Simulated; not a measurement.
Reactions of C₂H₇FOSeSi, SMILES `CO[SiH](F)[Se]C`.

Calculated with an electronic-structure code (gas phase, PBE0-D4/def2-TZVP geometries, no zero-point term in ΔE). CCSD(T)/CBS adds triple-zeta CCSD(T) − MP2 to the extrapolated MP2 energy (def2 sets, frozen cores). This one scheme is used for every species. def2 core potentials past Kr. For Se, Sn outer-core shells are correlated without core-valence functions, which leaves a few kJ/mol of doubt a bond. Scalar relativity is left out up to krypton. Each species was taken in one conformer, which may not be the lowest.

Order these by ΔE at CCSD(T)/CBS, lowest first. (Best estimate.)
A. `CO[SiH](F)[Se]C` + `CO[SiH](O)F` → `C[Se][SiH](O)F` + `CO[SiH](F)OC`
B. `CO[SiH](F)[Se]C` + `B[Se][SiH2]C` → `C[SiH2][Se][Se]C` + `B[SiH](F)OC`
C. `CO[SiH](F)[Se]C` + `[CH3][SnH2][Cl]` → `CO[SiH](C)F` + `C[Se][SnH2][Cl]`
D. `CO[SiH](F)[Se]C` + `CC(O)S` → `CO[SiH](F)[SeH]` + `CCC(O)S`
E. `CO[SiH](F)[Se]C` + `C=N` → `C[Se]C=N` + `CO[SiH2]F`
F. `CO[SiH](F)[Se]C` + `[SiH3][SeH]` → `C[Se][Se][SiH3]` + `CO[SiH2]F`
G. `CO[SiH](F)[Se]C` + `COC` → `CO[SiH](F)OC` + `C[Se]C`
H. `CO[SiH](F)[Se]C` + `c1ccsc1` → `CO[SiH2][Se]C` + `Fc1ccsc1`

G (-23.5 kcal/mol), C (-9.5 kcal/mol), D (-3.8 kcal/mol), A (-0.7 kcal/mol), F (+10.7 kcal/mol), E (+19.9 kcal/mol), B (+39.4 kcal/mol), H (+57.3 kcal/mol).

Largest T1 diagnostic: 0.013, for `Fc1ccsc1`.

Wall times of runs on species here: PBE0-D4/def2-TZVP vibrational analysis (17 runs), 11 s to 3 min each. They ran on 2 to 4 threads of various AMD EPYC, Arm Neoverse and Intel Xeon processors (where recorded), plus one NVIDIA H100 GPU for 2 of the runs. Some shared hosts and GPUs; development build.
